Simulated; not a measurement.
Coupled-cluster diagnostics for Cu₄S₃.

Geometry of the singlet (r2SCAN-D4/def2-SVP):

```xyz
7

Cu    0.704   -1.243    0.470
Cu    1.665    1.004    0.718
Cu   -0.826    0.636    0.876
Cu    0.225    0.409   -1.282
S     0.210    2.345   -0.148
S    -0.462   -1.690   -1.405
S    -1.517   -1.462    0.770
```

Correlated methods freeze 51 core orbitals. Another isomer (singlet) lies 0.03 eV lower at PBE0-D4/def2-TZVP; other spin states weren't run for this one.

(1) Estimate the CCSD(T) correlation energy, the shares of MP2 and (T), T1 and the reference's ⟨S²⟩ for: charge 0, singlet, own geometry in def2-SVP; and the rough time on 4 threads of Arm Neoverse V2 on a shared host.

Answers

(1) 
```
                          state     basis  correlation (eV)  MP2 share (%)  (T) share (%)     T1  ⟨S²⟩ (pure)  wall time                  remarks
charge 0, singlet, own geometry  def2-SVP           -45.556          102.8            5.6  0.033  0.00 (0.00)       71 s  restricted SCF unstable
```
Customary marks for T1 are 0.02 (closed shells), 0.045 (open shells) and about 0.05 (3d metals). T1 exceeds 0.02 in 1 of 1 rows and 0.045 in 0; the higher it lies, the less the single-reference result can be trusted.
